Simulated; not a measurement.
Consider the substitution at a C–In bond: `[CH3][In]([F])[SeH]` + `[SH][SnH]([Cl])[Cl]` → `C[S][SnH]([Cl])[Cl]` + `[F][InH][SeH]`.

Computed with an electronic-structure code on PBE0-D4/def2-TZVP structures; ΔE is electronic, products minus reactants. CCSD(T)/CBS adds triple-zeta CCSD(T) − MP2 to the extrapolated MP2 energy (def2 sets, frozen cores). Functionals use def2-TZVPP. def2 core potentials past Kr. For In, Se, Sn outer-core shells are correlated without core-valence functions, which leaves a few kJ/mol of doubt a bond. Scalar relativity is left out up to krypton. Each species was taken in one conformer, which may not be the lowest.

`[CH3][In]([F])[SeH]`:

Z-matrix (Å, degrees):
```
C
In 1 2.128
H 1 1.088 2 110.8
H 1 1.090 2 108.6 3 120.7
H 1 1.090 2 108.5 3 -121.0
F 2 1.963 1 115.7 3 172.2
Se 2 2.488 1 136.3 3 -7.9
H 7 1.470 2 89.5 1 -180.0
```

`[SH][SnH]([Cl])[Cl]`:

Cartesian coordinates in Å:
```
S 1.921 0.286 -0.098
Sn -0.431 -0.009 -0.245
Cl -1.306 -0.098 1.898
Cl -1.231 1.897 -1.274
H 2.037 -0.704 0.806
H -0.990 -1.372 -1.087
```

`C[S][SnH]([Cl])[Cl]`:

Cartesian coordinates in Å:
```
C 1.326 -0.785 -0.508
S -0.385 -1.401 -0.479
Sn -1.446 0.508 0.420
Cl -0.965 2.331 -0.936
Cl -0.427 1.038 2.439
H 1.674 -0.549 0.497
H 1.927 -1.599 -0.912
H 1.418 0.084 -1.158
H -3.121 0.374 0.636
```

`[F][InH][SeH]`:

```xyz
5

F     0.412   -1.758   -0.602
In   -0.285    0.065   -0.696
Se    0.123    1.189    1.476
H    -1.007    0.542   -2.157
H     0.758   -0.038    1.979
```

| level | ΔE (kJ/mol) |
| --- | --- |
| revPBE-D4 | 30.7 |
| CAM-B3LYP-D4 | 36.4 |
| BLYP | 43.1 |
| r2SCAN0 | 37.9 |
| BHLYP | 40.1 |
| CAM-B3LYP | 39.8 |
| HF/def2-TZVPP | 37.3 |
| SCS-MP2/def2-TZVPP | 44.1 |

Question: What does CCSD(T)/CBS give? (Best estimate.)

Answer: The calculation gave: +41.5 kJ/mol. The listed levels differ from it by -10.8, -5.1, 1.6, -3.6, -1.4, -1.7, -4.2, 2.6 kJ/mol.

Largest T1 diagnostic among the species: 0.014.

The D4 term adds −6.1 kJ/mol with B3LYP and −3.4 kJ/mol with PBE0; it sums over pairs of atoms, weighted by their polarisabilities, and B3LYP, whose exchange is more repulsive, gets the larger term. Leaving LDA and LC-ωPBE aside and taking each functional with its dispersion term where it has one, the values, not all of them listed here, spread over 12.4 kJ/mol, from B97M-V to B2PLYP. LDA lies −6.1 kJ/mol from PBE without D4.

B3LYP here is the variant with VWN-RPA as its local correlation; programs differ in this.

CCSD(T)/CBS has its own doubt, a few kJ/mol and more with outer-core shells, so smaller differences from it don't rank the levels.

Wall times of runs on species here (5 to 9 atoms): revPBE-D4/def2-TZVPP single point (4 runs), 2 to 6 s each on 2 to 4 threads; LC-wPBE/def2-TZVPP single point (4 runs), 2.9 to 8.5 s each on 2 to 4 threads; CAM-B3LYP-D4/def2-TZVPP single point (4 runs), 4 to 14 s each on 2 to 4 threads; B3LYP-D4/def2-TZVPP single point (4 runs), 4.9 to 14 s each on 2 to 4 threads; CCSD(T)/def2-TZVPP single point (4 runs), 9 s to 2.7 min each on 2 to 4 threads, plus one NVIDIA H100 GPU for 3 of the runs; PBE0-D4/def2-TZVP vibrational analysis (3 runs), 50 s to 1.9 min each on 2 to 4 threads, plus one NVIDIA H100 GPU for one of the runs. The processor was AMD EPYC 7R13 (where recorded). Some hosts and some GPUs were shared, so the times are rough. The program was a development build.
